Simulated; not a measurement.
The same atomization along the group Cu, Ag, Au.

Gas-phase electronic energies from the program, PBE0-D4/def2-TZVP geometries. CBS: MP2 limit from def2 TZ/QZ plus the TZ coupled-cluster correction, frozen cores. This one scheme is used for every species, atoms too. Functionals use def2-TZVPP. No spin–orbit coupling; open shells (•) take unrestricted orbitals. Spin–orbit coupling would lower the free atoms: a little for C, S. def2 core potentials past Kr. For Ag, Au outer-core shells are correlated without core-valence functions, so the limit isn't a true one: a few kJ/mol of doubt a bond, and 10 to 20 or more in all where bonds break to atoms. Scalar relativity is left out up to krypton. One conformer a species, not always the lowest.

| reaction | B2PLYP (kcal/mol) | PBE-D4 (kcal/mol) | CCSD(T)/CBS(def2) (kcal/mol) |
| --- | --- | --- | --- |
| `CC[P+](CC)(CC)[Cu-][S]C` → Cu• + 7 C• + 18 H• + P• + S• | 2479.0 | 2555.2 | 2509.1 |
| `CC[P+](CC)(CC)[Ag-][S]C` → Ag• + 7 C• + 18 H• + P• + S• | 2460.7 | 2536.9 | 2493.3 |
| `CC[P+](CC)(CC)[Au-][S]C` → Au• + 7 C• + 18 H• + P• + S• | 2484.5 | 2560.0 | 2520.5 |

Largest T1 diagnostic: 0.022, for Cu•.

For atomizations the MP2-based limit and the directly extrapolated one differ by several kJ/mol either way, and by 10 to 25 for some Ge, Se and Sn compounds, so smaller differences from it don't rank the levels.

Wall-clock times of runs on species here (28 atoms): PBE0-D4/def2-TZVPP single point (3 runs), 2.4 to 6 s each; PBE-D4/def2-TZVPP single point (3 runs), 2.8 to 7 s each; PBE0-D4/def2-TZVP relaxation (3 runs), 21 to 58 s each; CCSD(T)/def2-TZVPP single point (2 runs), 96 s to 1.8 min each. They ran on one NVIDIA H100 GPU, with 11 threads of AMD EPYC 7R13. The hosts were shared, and the program was a development build.
